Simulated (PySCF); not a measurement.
Species: C5H5N2O (doublet state).
Geometry (GFN2-xTB, Å), atoms numbered from 1 in this order:
```
atom  x, y, z in Å
N1    -4.2009    0.6012    0.2016
C2    -3.0831    0.4271    0.0099
C3    -1.7210    0.2144   -0.2549
C4    -0.8362    0.1147    0.7458
O5     0.4826   -0.0851    0.6755
C6     1.0822   -0.2176   -0.6247
C7     2.5268   -0.4291   -0.5099
N8     3.4193   -0.5353    0.3029
H9    -1.4557    0.1399   -1.2995
H10   -1.1513    0.1961    1.7796
H11    0.9046    0.6925   -1.2121
H12    0.6410   -1.0719   -1.1541
H13    3.3874   -0.4967    1.3222
```

The hyperfine couplings belong to this conformer and change with its torsions.

Identity: `[H]/N=[C]\CO/C=C/C#N` [radical].

Computed with UKS B3LYP, pcH-1 on C H N O, non-relativistic, mean-field spin-orbit, GIAO (PySCF 2.14.0). The structure is a single GFN2-xTB conformer in the gas phase; no vibrational or solvent corrections. Couplings are sensitive to structure, and on GFN2-xTB geometries they can be far from those on DFT ones.

Q: What are Nα, Nβ and the exact ⟨S²⟩?

A: Nα = 29, Nβ = 28 (57 in all), and S(S+1) = 0.75 for S = 1/2.

Mulliken spin populations, one withheld:

| atom | bound to | population |
| --- | --- | --- |
| N1 | C2 | -0.0006 |
| C2 | N1, C3 | +0.0004 |
| C3 | C2, C4, H9 | -0.0024 |
| C4 | C3, O5, H10 | +0.0071 |
| O5 | C4, C6 | +0.0242 |
| C6 | O5, C7, H11, H12 | +0.0208 |
| C7 | C6, N8 | +0.6700 |
| N8 | C7, H13 | ? |
| H9 | C3 | +0.0004 |
| H10 | C4 | +0.0046 |
| H11 | C6 | -0.0007 |
| H12 | C6 | -0.0007 |
| H13 | N8 | +0.1007 |

Q: What does N8 hold?

A: The populations add up to Nα − Nβ = 1, and the others sum to 0.8238, so N8 holds +0.176.

Q: Sum the populations by element and by sign.

A: Carbon +0.70, nitrogen +0.18, hydrogen +0.10, oxygen +0.02. The positive populations sum to 1.00, the negative ones to 0.00.

Q: With ⟨S²⟩ = 0.7537, find the sum of squared α–β overlaps and estimate the admixture of higher spin.

A: Σ|⟨iα|jβ⟩|² over occupied orbitals = Nβ − [⟨S²⟩ − S(S+1)] = 28 − 0.0037 = 27.9963. If the quartet state (S + 1) were the only admixture, its weight would be 0.0037/(2S + 2) = 0.12 %. For Kohn–Sham this describes the determinant of the orbitals, not the true wave function.

Q: What Fermi-contact NMR shifts do the couplings of C3, C4, H9, H10, H11/H12 imply at 200 K (Curie law, g = gₑ)?

A: δ = a_FC·h·gₑ μB S(S+1)/(3 g_N μN kT), with k/h = 20836.6 MHz/K:

```csv
nuclei,isotope,a_FC (MHz),g_N,contact shift (ppm)
C3,13C,-0.39,1.4048,-61
C4,13C,9.95,1.4048,+1563
H9,1H,0.60,5.5857,+24
H10,1H,7.25,5.5857,+286
H11/H12,1H,-3.07,5.5857,-121
```

All at the stated temperature. Entries for several nuclei are means.

Timing: the PySCF run behind this (13 atoms in its input) took 47 s (wall time) on one thread of Arm Neoverse V2, with a peak memory of 0.89 GiB. The host was shared with other jobs.
